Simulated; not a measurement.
Values are calculated unless marked as measured or tabulated.
Pb4+, configuration [Xe] 4f14 5d10. Level of theory: Dirac Kohn-Sham, PBE, spin-unpolarised, spherical densities, finite nucleus; Fermi nuclear charge, rms radius 5.5012 fm (a radial shooting solver on a logarithmic mesh with Libxc functionals).

Radial electron density D(r) = 4 pi r^2 rho(r):

r (bohr)   D(r) (e/bohr)
0.0007065          7.624
0.0008095          9.337
0.0009349          11.54
0.001071           14.04
0.001237           17.23
0.001417           20.81
0.001637           25.30
0.001875           30.26
0.002165           36.34
0.002481           42.92
0.002865           50.76
0.003283           58.94
0.003791           68.31
0.004378           78.16
0.005016           87.59
0.005793           97.25
0.006637           105.5
0.007665           112.8
0.008781           117.7
0.01014            120.3
0.01162            120.2
0.01342            117.5
0.01537            113.5
0.01775            109.2
0.02034            106.6
0.02349            107.5
0.02713            113.4
0.03108            123.2
0.0359             136.1
0.04113            147.2
0.0475             153.7
0.05441            152.1
0.06284            142.8
0.072              131.1
0.08315            122.7
0.09526            123.4
0.11               132.9
0.1271             143.2
0.1456             143.9
0.1681             129.7
0.1926             107.4
0.2224             87.58
0.2548             82.15
0.2943             89.15
0.3372             96.74
0.3894             93.93
0.4461             78.99
0.5152             57.58
0.5903             40.77
0.6817             30.74
0.7873             26.71
0.902              24.40
1.042              20.84
1.193              16.18
1.378              10.98
1.579              6.796
1.824              3.607
2.089              1.743
2.413             0.6908
2.765             0.2420
3.193            0.06353
3.658            0.01391
4.224           0.002034

D(r) has 4 maxima, at r = 0.0107, 0.0494, 0.138, 0.354 bohr, and minima at 0.0213, 0.0879, 0.251 bohr, inside which lie 2.04, 11.02, 30.10 electrons.

The run behind this took 0.15 s on one thread (processor not recorded).
